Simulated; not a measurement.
Nb(NEt)F3 (C2H5F3NNb). Total charge 0; singlet. Geometry PBE-D4/def2-SVP, basis def2-TZVP.

```xyz
12

Nb   -0.829   -1.995   -0.421
N     0.119   -0.624    0.121
C     0.852    0.532    0.533
C     0.224    1.836    0.028
H     0.915    0.544    1.646
H     1.901    0.447    0.166
H     0.817    2.709    0.366
H     0.184    1.849   -1.079
H    -0.810    1.947    0.412
F     0.008   -3.538    0.266
F    -0.813   -1.951   -2.307
F    -2.568   -1.756    0.268
```

```csv
run,HOMO (eV),LUMO (eV)
A,-6.94,-2.32
B,-10.29,0.58
C,-8.04,-1.59
D,-6.66,-2.40
```

In the def2 sets Nb takes a core potential; there is no spin–orbit coupling.

Problem. The runs used PBE, PBE0, r2SCAN, ωB97M-V. Estimate which is which.

Solution. A r2SCAN (0 % exact exchange); B ωB97M-V (range-separated); C PBE0 (25 % exact exchange); D PBE (0 % exact exchange). Exact exchange lowers occupied and raises empty levels; among semilocal functionals meta-GGAs tend to open the gap a little, and such runs are hard to tell apart. The gap grows from 4.26 eV (PBE) to 10.87 eV (ωB97M-V).

Run times: 4 timed runs behind this (inputs of 12 atoms) took 2.2 to 11 s of wall time each, on 4 threads of Arm Neoverse V2. Among them: PBE-D4/def2-TZVP single point, 2.2 s; wB97M-V/def2-TZVP single point, 11 s. Each time covers all that its run computed. The hosts were shared with other jobs. The program was a development build.
